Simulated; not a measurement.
Reactions of CH7NSSi (`N[SiH2]CS`).

Program: an electronic-structure code. Geometries: PBE0-D4/def2-TZVP. ΔE: electronic, gas phase. CCSD(T)/CBS adds triple-zeta CCSD(T) − MP2 to the extrapolated MP2 energy (def2 sets, frozen cores). This one scheme is used for every species, atoms too. For atomizations the MP2-based limit and the directly extrapolated one differ by several kJ/mol either way, and by 10 to 25 for some Ge, Se and Sn compounds, so smaller differences from it don't rank the levels. No spin–orbit coupling; open shells (•) take unrestricted orbitals. Spin–orbit coupling would lower the free atoms: a little for C, S, Si. def2 core potentials past Kr. Bonds to Ga, I, Te are less sure, by a few kJ/mol each and by 10 to 20 or more in all where they break to atoms, as the def2 sets lack core-valence functions. Scalar relativity is left out up to krypton. One conformer a species, not always the lowest.

| reaction | CCSD/CBS(def2) (kJ/mol) | CCSD(T)/CBS(def2) (kJ/mol) |
| --- | --- | --- |
| `N[SiH2]CS` + `[SiH3][NH][AlH][TeH]` → `N[SiH2][AlH][TeH]` + `[SiH3]NCS` | 186 | 186 |
| `N[SiH2]CS` + CH₃OH → `CO[SiH2]CS` + NH₃ | -47 | -47 |
| `N[SiH2]CS` + `CC(N)=O` → `CC(=O)[SiH2]N` + `NCS` | 124 | 124 |
| `N[SiH2]CS` + `[CH3][GaH][S]S` → `SC[SiH2]SS` + `[CH3][GaH][NH2]` | 41 | 40 |
| `N[SiH2]CS` + `C[Si](N)(Cl)Cl` → `N[SiH2][Si](N)(Cl)Cl` + `CCS` | 58 | 58 |
| `N[SiH2]CS` + `O=C[SiH]([SiH3])Cl` → `O=C[SiH2]CS` + `N[SiH]([SiH3])Cl` | -11 | -11 |
| `N[SiH2]CS` → C• + 7 H• + N• + S• + Si• | 3636 | 3686 |
| `N[SiH2]CS` + `[SiH3]S` → `[SiH3]SCS` + `N[SiH3]` | 56 | 54 |
| `N[SiH2]CS` + `SS` → `SC[SiH2]SS` + NH₃ | -5 | -8 |
| `N[SiH2]CS` + HI → `SC[SiH2]I` + NH₃ | -44 | -46 |

Largest T1 diagnostic: 0.014, for `O=C[SiH]([SiH3])Cl`.

Wall times of runs on species here (2 to 13 atoms): PBE0-D4/def2-TZVP relaxation (25 runs), 2 s to 2.1 min each on 2 to 4 threads, plus one NVIDIA H100 GPU for one of the runs; PBE0-D4/def2-TZVP vibrational analysis (16 runs), 3.6 s to 3.5 min each on 2 to 4 threads. They ran on various AMD EPYC, Arm Neoverse and Intel Xeon processors (where recorded). Some hosts and some GPUs were shared, so the times are rough. The program was a development build.
